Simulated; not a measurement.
Reactions of CH₄FNbOS, SMILES `[CH3][Nb]([OH])([F])=[S]`.

Isolated molecules relaxed with PBE0-D4/def2-TZVP; ΔE leaves out vibrations. CBS: MP2 limit from def2 TZ/QZ plus the TZ coupled-cluster correction, frozen cores. This one scheme is used for every species. Functionals use def2-TZVPP. Elements past krypton have def2 core potentials. For Nb outer-core shells are correlated without core-valence functions, which leaves a few kJ/mol of doubt a bond. One conformer a species, not always the lowest.

| reaction | CCSD(T)/CBS(def2) (kcal/mol) |
| --- | --- |
| `[CH3][Nb]([OH])([F])=[S]` + HCl → `[CH3][Nb]([F])(=[S])[Cl]` + H₂O | ? |
| `[CH3][Nb]([OH])([F])=[S]` + NH₃ → `[NH2][Nb]([OH])([F])=[S]` + CH₄ | -23.9 |
| `[CH3][Nb]([OH])([F])=[S]` + H₂O → `[CH3][Nb]([OH])([OH])=[S]` + H–F | 6.6 |
| `[CH3][Nb]([OH])([F])=[S]` + H₂O → `[OH][Nb]([OH])([F])=[S]` + CH₄ | -33.8 |
| `[CH3][Nb]([OH])([F])=[S]` + HCl → `[OH][Nb]([F])(=[S])[Cl]` + CH₄ | -40.3 |

Task: Fill in the missing values. (An estimate is asked.)

Result: The calculation gave: `[CH3][Nb]([OH])([F])=[S]` + HCl → `[CH3][Nb]([F])(=[S])[Cl]` + H₂O: -5.6 kcal/mol.

Largest T1 diagnostic: 0.023, for `[OH][Nb]([OH])([F])=[S]`.

Wall times of runs on species here (2 to 10 atoms): PBE0-D4/def2-TZVPP single point (11 runs), 0.15 to 4 s each; CCSD(T)/def2-TZVPP single point (11 runs), 0.25 s to 4.5 min each. They ran on 2 to 4 threads of various AMD EPYC, Arm Neoverse and Intel Xeon processors (where recorded). Some hosts were shared with other jobs. The program was a development build.
